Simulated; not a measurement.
Values are calculated unless marked as measured or tabulated.
Species: the gadolinium ion Gd1.75+. Configuration: [Xe] 4f(up 3.5, down 3.5) 5d(up 0.75, down 0.5) (fractional occupations, a model configuration). Level of theory: scalar-relativistic Kohn-Sham, BLYP, spin-polarised, spherical densities, finite nucleus; Fermi nuclear charge, rms radius 5.1569 fm (a radial shooting solver on a logarithmic mesh with Libxc functionals).

Radial electron density D(r) = 4 pi r^2 rho(r):

```
   r/bohr * D(r) (the largest magnitude, 113, reaches the edge; | marks zero)
 0.003408 |            *
 0.003967 |               *
 0.004582 |                  *
 0.005334 |                     *
  0.00616 |                         *
 0.007114 |                            *
 0.008282 |                                *
 0.009565 |                                   *
  0.01114 |                                      *
  0.01286 |                                        *
  0.01497 |                                        *
  0.01729 |                                        *
  0.01997 |                                       *
  0.02325 |                                     *
  0.02685 |                                    *
  0.03125 |                                    *
  0.03609 |                                      *
  0.04202 |                                          *
  0.04853 |                                               *
  0.05604 |                                                   *
  0.06524 |                                                      *
  0.07535 |                                                     *
  0.08772 |                                                 *
   0.1013 |                                            *
   0.1179 |                                        *
   0.1362 |                                         *
   0.1573 |                                             *
   0.1831 |                                                *
   0.2115 |                                              *
   0.2462 |                                      *
   0.2843 |                            *
    0.331 |                     *
   0.3823 |                   *
   0.4415 |                     *
    0.514 |                       *
   0.5936 |                     *
    0.691 |                 *
    0.798 |           *
    0.929 |        *
    1.073 |      *
    1.239 |     *
    1.442 |    *
    1.666 |  *
    1.939 | *
     2.24 |*
    2.607 |*
    3.011 *
    3.478 *
    4.049 *
    4.676 *
    5.443 *
    6.286 *
    7.318 *
    8.452 *
```

D(r) has 4 maxima, at r = 0.0151, 0.0674, 0.188, 0.518 bohr, and minima at 0.0291, 0.124, 0.370 bohr, inside which lie 1.94, 11.14, 29.29 electrons.

The calculation behind this needed 0.35 s on one thread (processor not recorded).
